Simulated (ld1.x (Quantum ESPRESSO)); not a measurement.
Building the RRKJ potential for Ga (PBEsol, scalar-relativistic).

The input file (ld1.x (Quantum ESPRESSO) 7.5):

```
&input
   title='Ga', zed=31., rel=1, dft='PBESOL', iswitch=3,
   config='[Ar] 3d10 4s1 4p0 4d-2',
   nld=3, rlderiv=2.20, eminld=-4.0, emaxld=5.0, deld=0.02
 /
 &inputp
   pseudotype=2, tm=.false., rho0=0.02, lloc=2,
   nlcc=.false.,
   file_pseudopw='Ga.UPF', file_wfcaegen='ae.wfc', file_wfcncgen='nc.wfc', file_beta='beta', file_chi='chi'
 /
3
4S  1  0   1.00   0.00  1.80  1.80  0.0
4P  2  1   0.00   0.00  2.00  2.00  0.0
4D  3  2  -2.00   0.25  1.60  1.60  0.0
 &test
   configts(1)='4s1 4p0'
 /
```

Command:

```bash
ld1.x < Ga.in > Ga.out
```

Output (shortened: banner, matrices, multipoles, cross overlaps and the repeated all-electron block are left out):

```
Program LD1 v.7.5
     --------------------------- All-electron run ----------------------------

     Ga
     scalar relativistic calculation

     atomic number is 31.00
     dft =PBESOL   lsd =0 sic =0 latt =0  beta=0.20 tr2=1.0E-14
     Exchange-correlation= PBESOL
                           (   1   4  10   8   0   0   0)
     mesh =1205 r(mesh) = 101.09016 a.u. xmin = -7.00 dx = 0.01250
     1 Ry =  13.60569312 eV, c = 137.03599908

     n l     nl                  e(Ry)          e(Ha)          e(eV)
     1 0     1S 1( 2.00)      -752.7520      -376.3760    -10241.7130
     2 0     2S 1( 2.00)       -94.1844       -47.0922     -1281.4441
     2 1     2P 1( 6.00)       -82.2079       -41.1040     -1118.4958
     3 0     3S 1( 2.00)       -12.3576        -6.1788      -168.1337
     3 1     3P 1( 6.00)        -8.7494        -4.3747      -119.0423
     3 2     3D 1(10.00)        -2.8949        -1.4474       -39.3869
     4 0     4S 1( 1.00)        -1.9133        -0.9566       -26.0317
     4 1     4P 1( 0.00)        -1.2974        -0.6487       -17.6518

     final scf error:  9.5E-15 reached in  32 iterations

     Etot =   -3882.949002 Ry,   -1941.474501 Ha,  -52830.212540 eV

     Ekin =    3948.660095 Ry,    1974.330048 Ha,   53724.257504 eV
     Encl =   -9318.110718 Ry,   -4659.055359 Ha, -126779.354921 eV
     Eh   =    1633.509839 Ry,     816.754920 Ha,   22225.033589 eV
     Exc  =    -147.008219 Ry,     -73.504109 Ha,   -2000.148711 eV

     normalization and overlap integrals

     s(1S/1S) =  1.000000  <r> =   0.0486  <r2> =    0.0032  r(max) =   0.0319
     s(2S/2S) =  1.000000  <r> =   0.2180  <r2> =    0.0560  r(max) =   0.1833
     s(2P/2P) =  1.000000  <r> =   0.1908  <r2> =    0.0446  r(max) =   0.1464
     s(3S/3S) =  1.000000  <r> =   0.6525  <r2> =    0.4917  r(max) =   0.5647
     s(3P/3P) =  1.000000  <r> =   0.6795  <r2> =    0.5447  r(max) =   0.5647
     s(3D/3D) =  1.000000  <r> =   0.7980  <r2> =    0.8242  r(max) =   0.5305
     s(4S/4S) =  1.000000  <r> =   2.0699  <r2> =    4.8793  r(max) =   1.7834
     s(4P/4P) =  1.000000  <r> =   2.5071  <r2> =    7.2030  r(max) =   2.1244

     ------------------------ End of All-electron run ------------------------

     --------------------- Generating NC pseudopotential ---------------------

      Generating local pot.: lloc=2, matching radius rcloc =   1.6000

      Wfc   4S  rcut= 1.806  Estimated cut-off energy=       13.71 Ry
      Using 4 Bessel functions for this wfc, rho(0) = 0.020
      This function has    0 nodes for 0 < r <    1.806

      Wfc   4P  rcut= 1.996  Estimated cut-off energy=       43.36 Ry
      This function has    0 nodes for 0 < r <    1.996

     ------------------- End of pseudopotential generation -------------------

     Computing logarithmic derivative in   2.19193
     Message from routine run_pseudo:
     Warning: convergence not achieved
     Computing logarithmic derivative in   2.19193
     Computing the partial wave expansion
     R is outside the sphere for l=    0 j= 0.00
     R is outside the sphere for l=    1 j= 0.00
       no projector for channel:   2

     ---------------------- Testing the pseudopotential ----------------------

     Ga
     scalar relativistic calculation

     atomic number is 31.00   valence charge is  3.00
     dft =PBESOL   lsd =0 sic =0 latt =0  beta=0.20 tr2=1.0E-14
     mesh =1205 r(mesh) = 101.09016 xmin = -7.00 dx = 0.01250

     n l     nl             e AE (Ry)        e PS (Ry)    De AE-PS (Ry)
     1 0     4S   1( 1.00)       -1.91329       -1.91330        0.00000
     2 1     4P   1( 0.00)       -1.29739       -1.29739        0.00000

     eps = 6.3E-12  iter =201

     Etot =   -3882.949002 Ry,   -1941.474501 Ha,  -52830.212540 eV
     Etotps =    -2.236645 Ry,      -1.118322 Ha,     -30.431099 eV

     Ekin =       0.641592 Ry,       0.320796 Ha,       8.729298 eV
     Encl =      -2.376564 Ry,      -1.188282 Ha,     -32.334798 eV
     Ehrt =       0.433897 Ry,       0.216948 Ha,       5.903465 eV
     Ecxc =      -0.383641 Ry,      -0.191820 Ha,      -5.219698 eV
     Epseu=      -0.551928 Ry,      -0.275964 Ha,      -7.509367 eV

     ---------------------- End of pseudopotential test ----------------------
```

Note: ghost states, extra bound levels that the all-electron valence spectrum of the same l lacks: s at -1110.6 eV, p at -291.1 eV. A true bound ghost makes a file unfit for plane-wave use.

Generation and configuration tests took about 3.7 s on one core of a shared server CPU.
